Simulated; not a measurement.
Reactions of FGaH4OSi, SMILES `[OH][GaH][SiH2]F`.

Gas-phase electronic energies from the program, PBE0-D4/def2-TZVP geometries. CCSD(T)/CBS adds triple-zeta CCSD(T) − MP2 to the extrapolated MP2 energy (def2 sets, frozen cores). This one scheme is used for every species. For Ga outer-core shells are correlated without core-valence functions, which leaves a few kJ/mol of doubt a bond. Scalar relativity is left out up to krypton. One conformer a species, not always the lowest.

Problem. Order these by ΔE at CCSD(T)/CBS, lowest first. (An estimate is asked.)
A. `[OH][GaH][SiH2]F` + `CN[SiH2]Cl` → `CN([SiH2]F)[SiH2]Cl` + `[OH][GaH2]`
B. `[OH][GaH][SiH2]F` + `BOC#N` → `BO[SiH2]F` + `N#[C][GaH][OH]`
C. `[OH][GaH][SiH2]F` + `N=C=O` → `O=C=N[SiH2]F` + `[OH][GaH2]`
D. `[OH][GaH][SiH2]F` + `BN[SiH3]` → `BN([SiH3])[SiH2]F` + `[OH][GaH2]`
E. `[OH][GaH][SiH2]F` + H₂ → `[OH][GaH2]` + `F[SiH3]`
F. `[OH][GaH][SiH2]F` + `CBCCO` → `O[SiH2][GaH][OH]` + `CBCCF`

Solution. B (-2.63 eV), C (-0.99 eV), A (-0.70 eV), D (-0.56 eV), E (-0.11 eV), F (+0.29 eV).

Largest T1 diagnostic: 0.018, for `N=C=O`.

Wall-clock times of runs on species here: PBE0-D4/def2-TZVP vibrational analysis (13 runs), 0.15 s to 3.1 min each. They ran on 2 to 4 threads of various AMD EPYC and Arm Neoverse processors (where recorded), plus one NVIDIA H100 GPU for one of the runs. Some shared hosts and GPUs; development build.
